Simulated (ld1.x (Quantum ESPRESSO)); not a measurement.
**indium: excitation energies, all-electron against TM**

indium (In), norm-conserving Troullier–Martins (Kleinman–Bylander form), made with ld1.x (Quantum ESPRESSO) 7.5 (LDA (PZ), scalar-relativistic). Core [Kr], reference 4d10 5s1 5p2. Waves: 5s (bound): rc 1.75 bohr; 5p (bound): rc 2.10 bohr; 4d (bound): rc 1.15 bohr. Local part: all-electron potential smoothed inside 1.55 bohr (lloc = -2). Core correction: a·sin(br)/r model core, default radius (core density twice the valence density).

Energies are relative to the spin-unpolarised reference configuration 4d10 5s1 5p2; without spin polarisation the order of configurations can differ from experiment. Spin-polarised rows fill each open shell by Hund’s rule, majority spin first.

```
        valence configuration  charge  ΔE all-electron (eV)  error AE − PS (meV)
                 4d10 5s2 5p1       0                -5.938                 +3.3
                 4d10 5s2 5p0      +1                -0.344                 -2.8
                 4d10 5s1 5p0      +2                19.317                 +7.9
                 4d10 5s1 5p1      +1                 6.352                 +1.6
                 4d10 5s0 5p0      +3                48.057                  -39
               4d10 5s2 5p0.5    +0.5                -3.893                 +0.1
                  4d9 5s0 5p0      +4               104.668                  -82
4d10 5s1 5p2 (spin-polarised)       0                -1.157                 +6.6
4d10 5s2 5p1 (spin-polarised)       0                -6.055                 +4.0
```

These tests converged, but a pseudo level misses the all-electron one widely, so the file describes the atom poorly there or has found another state: 4d9 5s0 5p0: empty 5s by 6.0 eV (a node warning on the way).

Note: ghost state, extra bound levels that the all-electron valence spectrum of the same l lacks: s at -3.7 eV. A true bound ghost makes a file unfit for plane-wave use.

Run time: the run behind this needed 1.4 s on one thread (processor not recorded).
